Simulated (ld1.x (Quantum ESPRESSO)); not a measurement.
## Pseudopotential generation for nitrogen (N): PAW, PBE, non-relativistic.

N (Z = 7), PAW, made with ld1.x (Quantum ESPRESSO) 7.5 (PBE, non-relativistic). Core [He], reference 2s1.75 2p3.25. Waves: 2s (bound): rcut 0.70, rcutus 0.85 bohr; 2s channel at 0.3 Ry: rcut 0.70, rcutus 0.85 bohr; 2p (bound): rcut 2.15, rcutus 2.50 bohr; 2p channel at 0.15 Ry: rcut 2.15, rcutus 2.50 bohr. Local part: all-electron potential smoothed inside 0.95 bohr (lloc = -1). Core correction: Bessel-smoothed model core, default radius (core density twice the valence density). Augmentation charge: BG, radius 0.50 bohr.

All-electron outer shells of the reference configuration (PBE, non-relativistic, ld1.x):

```json
{"shell": "2s", "level (eV)": "-18.67", "outermost node (bohr)": "0.32", "outermost maximum (bohr)": "1.02"}
{"shell": "2p", "level (eV)": "-7.20", "outermost node (bohr)": "–", "outermost maximum (bohr)": "0.98"}
```

**Question.** Is the overlap operator S = 1 + Σ q|β⟩⟨β| positive definite (Bessel basis up to 400 Ry)?

**Answer.** No: its lowest eigenvalue is -0.434, in the p channel, so the generalised eigenproblem breaks down once the basis is large enough.

Test run stopped at test 1 of 7 (negative rho).

The ghost test of this file was not conclusive. Its overlap operator is not positive definite in a basis up to 400 Ry (lowest eigenvalue p -0.43), so the file is unfit for use: the generalised eigenproblem breaks down once the basis is large enough, and its test numbers describe a broken file.

Timing: the run behind this needed 3 s (wall time) on one thread (processor not recorded).
